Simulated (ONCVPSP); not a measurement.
## An odd input for ONCVPSP 4.0.1 (thorium (Th))

Command:

```bash
oncvpsp.x < Th.dat > Th.out
```

Input:

```
# ATOM AND REFERENCE CONFIGURATION
# atsym  z   nc   nv     iexc    psfile
  Th 90.00   13    4        4      upf
#
#   n    l    f
    1    0    2.00
    2    0    2.00
    2    1    6.00
    3    0    2.00
    3    1    6.00
    3    2   10.00
    4    0    2.00
    4    1    6.00
    4    2   10.00
    4    3   14.00
    5    0    2.00
    5    1    6.00
    5    2   10.00
    6    0    2.00
    6    1    6.00
    6    2    2.00
    7    0    2.00
#
# PSEUDOPOTENTIAL AND OPTIMIZATION
# lmax
    3
#
#   l,   rc,      ep,       ncon, nbas, qcut
    0    2.40    0.00    5    9    4.20
    1    2.25    0.00    4    8    5.30
    2    3.20    0.00    4    7    3.10
    3    3.30    0.21    4    7    3.90
#
# LOCAL POTENTIAL
# lloc, lpopt,  rc(5),   dvloc0
    4    5    2.05    3.00
#
# VANDERBILT-KLEINMAN-BYLANDER PROJECTORs
# l, nproj, debl
    0    2    1.30
    1    2   40.00
    2    2    2.40
    3    2    3.30
#
# MODEL CORE CHARGE
# icmod, fcfact, rcfact
    0    0.00    0.00
#
# LOG DERIVATIVE ANALYSIS
# epsh1, epsh2, depsh
   -3.00    5.00    0.02
#
# OUTPUT GRID
# rlmax, drl
    6.00    0.01
#
# TEST CONFIGURATIONS
# ncnf
    4
# nvcnf
#   n    l    f
    4
    6    0    2.00
    6    1    6.00
    6    2    2.00
    7    0    1.00
#
    4
    6    0    2.00
    6    1    6.00
    6    2    2.00
    7    0    0.00
#
    4
    6    0    2.00
    6    1    6.00
    6    2    1.00
    7    0    0.00
#
    5
    6    0    2.00
    6    1    6.00
    6    2    2.00
    7    0    1.00
    7    1    1.00
#
```

This is an input that runs to its end, with one change: debl of l = 1 set to 40.00 Ha.

Q: How does the run end?

A: The program runs through. Ghost flags: GHOST(+) p at 1039.2 eV; the largest excitation error among the 3 tests with output is 11.2 meV, against 10.5 meV for the unchanged input. Messages: WARNING no output for configuration 5; WARNING this state with energy -0.13981860; WARNING wellstate: localized bound state found for n= 5 l= 3.

```
   4   2 10.0000  -25.33421126
   4   3 14.0000  -12.94081823
   5   0  2.0000  -11.24251011
   5   1  6.0000   -7.83476272
   5   2 10.0000   -4.17006466
   6   0  2.0000   -2.50558719   -2.50806735   -2.48D-03
   6   1  6.0000   -1.66203459   -1.66344977   -1.42D-03
   6   2  1.0000   -0.84059150   -0.84084262   -2.51D-04

    Total energies and differences
      AE_ref= -2.64476124D+04  AE_tst= -2.64462200D+04  dif=  1.39D+00
      PS_ref= -3.58044188D+01  PS_tst= -3.44116509D+01  dif=  1.39D+00
      PSP excitation error= -4.13D-04

Test configuration 4

psatom: WARNING lschvkbb convergence error n,l,iter=   3   1   2
ea(ii),et,emin,emax -2.016751E-01 -2.218426E-01 -2.218426E-01 -2.218426E-01
run_config: WARNING for fully non-local PS atom, stg. 2
 WARNING no output for configuration 5
```

Run times: of two timed runs behind this, the shorter took 11 s of wall time and the longer 12 s, on one thread (processor not recorded).
